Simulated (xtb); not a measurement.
H$_{8}$Ga$_{2}$N$_{2}$, singlet, from a rough starting geometry (GFN-xTB shapes and energies of metal compounds can be far from the true ones); GFN2-xTB in xtb 6.7.1.

Input for xtb:
```
$ xtb mol.xyz --gfn 2 --opt vtight --json

# file mol.xyz
12

Ga     1.45639388    -0.05742153    -0.09894168
Ga    -1.48104942     0.05976208    -0.09753230
N      0.00742504     1.41160869     0.10266961
H      0.07990144     2.14451647    -0.63190569
H      0.07920052     1.82887270     1.01689519
H      2.37504903    -0.05076763     1.11156643
H      1.93473569    -0.11599058    -1.65894191
N     -0.11537515    -1.44197058     0.11031977
H     -0.06015579    -2.18291030    -0.58064153
H     -0.03795845    -1.84054287     1.02113472
H     -2.39659086     0.08650419     1.12044362
H     -1.96995846     0.03737112    -1.52835349
```

Q: What does xtb print? Leave out banner, timings and long lists.

A: 
```
   ID    Z sym.   atoms
    1   31 Ga     1, 2
    2    7 N      3, 8
    3    1 H      4-7, 9-12

           -------------------------------------------------
          |                Calculation Setup                |
           -------------------------------------------------

molecular fragmentation (1/2 indicates fragments):
111111111112
# atoms in fragment 1/2:    11     1
 fragment masses (1/2) :      174.52        1.01
CMA distance (Bohr)    :   4.640
constraining FC (au)   :  0.0500

           -------------------------------------------------
          |                 G F N 2 - x T B                 |
           -------------------------------------------------

          ...................................................
          :                      SETUP                      :
          :.................................................:
          :  # basis functions                  36          :
          :  # atomic orbitals                  34          :
          :  # shells                           18          :
          :  # electrons                        24          :
          :  max. iterations                   250          :
          :  Hamiltonian                  GFN2-xTB          :
          :  restarted?                      false          :
          :  GBSA solvation                  false          :
          :  PC potential                    false          :
          :  electronic temp.          300.0000000     K    :
          :  accuracy                    1.0000000          :
          :  -> integral cutoff          0.2500000E+02      :
          :  -> integral neglect         0.1000000E-07      :
          :  -> SCF convergence          0.1000000E-05 Eh   :
          :  -> wf. convergence          0.1000000E-03 e    :
          :  Broyden damping             0.4000000          :
          :  net charge                          0          :
          :  unpaired electrons                  0          :
          ...................................................

 iter      E             dE          RMSdq      gap      omega  full diag
   1    -12.3043590 -0.123044E+02  0.102E+01    6.38       0.0  T
   2    -12.4328394 -0.128480E+00  0.103E+01    7.10       1.0  T
   3    -12.4359347 -0.309524E-02  0.835E+00    7.01       1.0  T
   4    -12.4373973 -0.146268E-02  0.550E-01    6.77       1.0  T
   5    -12.4376426 -0.245220E-03  0.427E-01    6.82       1.0  T
   6    -12.4376516 -0.900337E-05  0.144E-01    6.84       1.0  T
   7    -12.4376547 -0.312600E-05  0.175E-02    6.85       1.7  T
   8    -12.4376549 -0.180333E-06  0.195E-02    6.85       1.5  T
   9    -12.4376552 -0.369641E-06  0.210E-03    6.85      13.7  T
  10    -12.4376552 -0.149228E-08  0.842E-04    6.85      34.3  T
  11    -12.4376552 -0.850786E-10  0.228E-04    6.85     126.8  T

   *** convergence criteria satisfied after 11 iterations ***

         :::::::::::::::::::::::::::::::::::::::::::::::::::::
         ::                     SUMMARY                     ::
         :::::::::::::::::::::::::::::::::::::::::::::::::::::
         :: total energy             -12.340808244156 Eh    ::
         :: gradient norm              0.055624417301 Eh/a0 ::
         :: HOMO-LUMO gap              6.845431211933 eV    ::
         ::.................................................::
         :: SCC energy               -12.437643043308 Eh    ::
         :: -> isotropic ES            0.049579141735 Eh    ::
         :: -> anisotropic ES          0.004153681073 Eh    ::
         :: -> anisotropic XC          0.005322631420 Eh    ::
         :: -> dispersion             -0.007792342198 Eh    ::
         :: repulsion energy           0.096834799152 Eh    ::
         :: add. restraining           0.000000000000 Eh    ::
         :: total charge               0.000000000000 e     ::
         :::::::::::::::::::::::::::::::::::::::::::::::::::::

      -----------------------------------------------------------
     |                   =====================                   |
     |                        A N C O P T                        |
     |                   =====================                   |
     |               Approximate Normal Coordinate               |
     |                Rational Function Optimizer                |
      -----------------------------------------------------------
      -----------------------------------------------------------
     |                   =====================                   |
     |                        A N C O P T                        |
     |                   =====================                   |
     |               Approximate Normal Coordinate               |
     |                Rational Function Optimizer                |
      -----------------------------------------------------------

          ...................................................
          :                      SETUP                      :
          :.................................................:
          :   optimization level         verytight          :
          :   max. optcycles                   240          :
          :   ANC micro-cycles                  20          :
          :   degrees of freedom                30          :
          :.................................................:
          :   RF solver                   davidson          :
          :   write xtbopt.log                true          :
          :   linear?                        false          :
          :   energy convergence         0.1000000E-06 Eh   :
          :   grad. convergence          0.2000000E-03 Eh/α :
          :   maxmium RF displ.          1.0000000          :
          :   Hlow (freq-cutoff)         0.1000000E-01      :
          :   Hmax (freq-cutoff)         5.0000000          :
          :   S6 in model hess.         20.0000000          :
          ...................................................

[...]
 * total energy  :   -12.3466195 Eh     change       -0.1968684E-06 Eh
 * total energy  :   -12.3466197 Eh     change       -0.1828241E-06 Eh
 * total energy  :   -12.3466198 Eh     change       -0.1516901E-06 Eh
 * total energy  :   -12.3466200 Eh     change       -0.1438612E-06 Eh
 * total energy  :   -12.3466201 Eh     change       -0.1391456E-06 Eh
 * total energy  :   -12.3466203 Eh     change       -0.1402467E-06 Eh
 * total energy  :   -12.3466204 Eh     change       -0.1419628E-06 Eh
 * total energy  :   -12.3466205 Eh     change       -0.1395032E-06 Eh
 * total energy  :   -12.3466207 Eh     change       -0.1315275E-06 Eh
 * total energy  :   -12.3466208 Eh     change       -0.1203003E-06 Eh
 * total energy  :   -12.3466209 Eh     change       -0.1089783E-06 Eh
 * total energy  :   -12.3466210 Eh     change       -0.9834783E-07 Eh
   *** GEOMETRY OPTIMIZATION CONVERGED AFTER 77 ITERATIONS ***
         :: total energy             -12.346621006973 Eh    ::
[...]
         ::.................................................::
         :: SCC energy               -12.439526721223 Eh    ::
         :: -> isotropic ES            0.050012640850 Eh    ::
         :: -> anisotropic ES          0.004332468342 Eh    ::
         :: -> anisotropic XC          0.005366556464 Eh    ::
         :: -> dispersion             -0.007843325057 Eh    ::
         :: repulsion energy           0.092905714250 Eh    ::
         :: add. restraining           0.000000000000 Eh    ::
         :: total charge              -0.000000000000 e     ::
         :::::::::::::::::::::::::::::::::::::::::::::::::::::

           -------------------------------------------------
          |                Property Printout                |
           -------------------------------------------------

    * Orbital Energies and Occupations

         #    Occupation            Energy/Eh            Energy/eV
      -------------------------------------------------------------
         1        2.0000           -0.6318991             -17.1949
         2        2.0000           -0.6281508             -17.0929
         3        2.0000           -0.5816607             -15.8278
         4        2.0000           -0.5705652             -15.5259
         5        2.0000           -0.5448568             -14.8263
         6        2.0000           -0.5429190             -14.7736
         7        2.0000           -0.4734531             -12.8833
         8        2.0000           -0.4712356             -12.8230
         9        2.0000           -0.4537171             -12.3463
        10        2.0000           -0.4288797             -11.6704
        11        2.0000           -0.4258655             -11.5884
        12        2.0000           -0.4197818             -11.4228 (HOMO)
        13                         -0.1481183              -4.0305 (LUMO)
        14                         -0.1457352              -3.9657
        15                         -0.1340009              -3.6464
        16                         -0.1329064              -3.6166
        17                         -0.1226012              -3.3361
        18                         -0.0495061              -1.3471
        19                         -0.0297335              -0.8091
        20                         -0.0237401              -0.6460
        21                         -0.0096786              -0.2634
        22                          0.0461830               1.2567
        23                          0.0831886               2.2637
       ...                                ...                  ...
        34                          1.5873134              43.1930
      -------------------------------------------------------------
                  HL-Gap            0.2716635 Eh            7.3923 eV
             Fermi-level           -0.2839500 Eh           -7.7267 eV

     #   Z          covCN         q      C6AA      α(0)
     1  31 Ga       4.029     0.092   216.408    32.990
     2  31 Ga       4.029     0.092   216.408    32.990
     3   7 N        3.283    -0.325    28.348     7.908
     4   1 H        0.860     0.188     1.170     1.694
     5   1 H        0.860     0.188     1.168     1.693
     6   1 H        0.907    -0.072     4.685     3.386
     7   1 H        0.908    -0.071     4.652     3.374
     8   7 N        3.283    -0.325    28.348     7.908
     9   1 H        0.860     0.188     1.170     1.694
    10   1 H        0.860     0.188     1.168     1.693
    11   1 H        0.907    -0.072     4.685     3.386
    12   1 H        0.908    -0.071     4.652     3.374

 Mol. C6AA /au·bohr⁶  :       2733.881086
 Mol. C8AA /au·bohr⁸  :     162247.737985
 Mol. α(0) /au        :        102.089832

Wiberg/Mayer (AO) data.
largest (>0.10) Wiberg bond orders for each atom

 ---------------------------------------------------------------------------
     #   Z sym  total        # sym  WBO       # sym  WBO       # sym  WBO
 ---------------------------------------------------------------------------
     1  31 Ga   3.120 --     7 H    0.801     6 H    0.801     8 N    0.668
                             3 N    0.668
     2  31 Ga   3.120 --    12 H    0.801    11 H    0.801     3 N    0.668
                             8 N    0.668
     3   7 N    3.395 --     4 H    0.914     5 H    0.913     2 Ga   0.668
                             1 Ga   0.668
     4   1 H    0.965 --     3 N    0.914
     5   1 H    0.965 --     3 N    0.913
     6   1 H    0.995 --     1 Ga   0.801
     7   1 H    0.995 --     1 Ga   0.801
     8   7 N    3.395 --     9 H    0.914    10 H    0.913     1 Ga   0.668
                             2 Ga   0.668
     9   1 H    0.965 --     8 N    0.914
    10   1 H    0.965 --     8 N    0.913
    11   1 H    0.995 --     2 Ga   0.801
    12   1 H    0.995 --     2 Ga   0.801
 ---------------------------------------------------------------------------

Topologies differ in total number of bonds
Writing topology from bond orders to xtbtopo.mol

molecular dipole:
                 x           y           z       tot (Debye)
 q only:        0.000       0.000       0.018
   full:        0.000       0.000       0.027       0.068
molecular quadrupole (traceless):
                xx          xy          yy          xz          yz          zz
 q only:       -6.670       0.512       8.290       0.026      -0.110      -1.620
  q+dip:      -14.590       0.937      12.753       0.093      -0.124       1.837
   full:      -11.602       0.903      14.766       0.043      -0.199      -3.164

optimized geometry written to: xtbopt.xyz

           -------------------------------------------------
          | TOTAL ENERGY              -12.346621006973 Eh   |
          | GRADIENT NORM               0.000024439393 Eh/α |
          | HOMO-LUMO GAP               7.392340177707 eV   |
           -------------------------------------------------

normal termination of xtb
```
